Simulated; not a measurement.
Problem. These are the eigenvalues of the occupied orbitals of an atom or ion with whole-number occupations (hartree). Calculated with a radial shooting solver on a logarithmic mesh with Libxc functionals: Dirac Kohn-Sham, BLYP, spin-unpolarised, spherical densities, finite nucleus; Fermi nuclear charge, rms radius of each element as measured or else 0.836 A^(1/3) + 0.57 fm.

| orbital | eigenvalue |
|---|---|
| 1s1/2 | -4566.064 |
| 2s1/2 | -930.5073 |
| 2p1/2 | -901.9875 |
| 2p3/2 | -745.3685 |
| 3s1/2 | -300.0554 |
| 3p1/2 | -287.0829 |
| 3p3/2 | -250.1445 |
| 3d3/2 | -229.7024 |
| 3d5/2 | -222.2753 |
| 4s1/2 | -132.2561 |
| 4p1/2 | -126.4057 |
| 4p3/2 | -114.7669 |
| 4d3/2 | -105.6643 |
| 4d5/2 | -103.3461 |

Which element is it, and in what charge state? The configuration may be excited. Open shells, if any, fill j = l - 1/2 first.

Solution. Z = 94, plutonium, charge +49: Pu49+ in [Kr] 4d9. The list shows which subshells hold electrons but not how many an open one holds; the 1s level, -4566.1 hartree, gives Z - s = 95.6 by -(Z - s)^2/2, which with screening and relativity narrows Z to a few neighbours, and the depths of the outer levels then fix element, charge and occupations together.

Cost: the calculation behind this took 0.11 s of wall time on one thread (processor not recorded).
